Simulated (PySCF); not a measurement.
CH$_{4}$BeS$_{2}$, singlet, geometry from GFN2-xTB (such geometries of metal compounds can be far from the true shape).

Here is a job for PySCF.
```python
from pyscf import gto, scf, dft

mol = gto.Mole()
mol.atom = '''
    Be   -0.256937    0.356423    0.337396
    S    -1.792968    1.418157    0.733894
    H    -2.506518    0.611899    1.493125
    S     1.332601   -0.630918    0.018483
    C     1.212312   -1.565383   -1.556494
    H     0.379011   -2.256652   -1.511921
    H     2.146943   -2.109632   -1.645766
    H     1.100308   -0.874823   -2.384086
'''
mol.basis = 'cc-pv(d+d)z'
mol.charge = 0
mol.spin = 0
mol.verbose = 4
mol.max_memory = 1800
mol.build()

mf = dft.RKS(mol)
mf.xc = 'r2scan'
mf = mf.density_fit(auxbasis='def2-universal-jkfit')
mf.kernel()
```

Problem. Give the HOMO-LUMO gap at the level DF-R2SCAN/cc-pV(D+d)Z in PySCF.

Solution. 4.91 eV

Problem. Give the number of basis functions at the level DF-R2SCAN/cc-pV(D+d)Z.

Solution. 94

Problem. Predict the total energy from DF-R2SCAN/cc-pV(D+d)Z.

Solution. -1703.278768 Ry

Problem. Estimate the HOMO energy that DF-R2SCAN/cc-pV(D+d)Z returns for this input.

Solution. -6.16 eV

Problem. What is the computed dipole moment (DF-R2SCAN/cc-pV(D+d)Z)?

Solution. 1.97 D
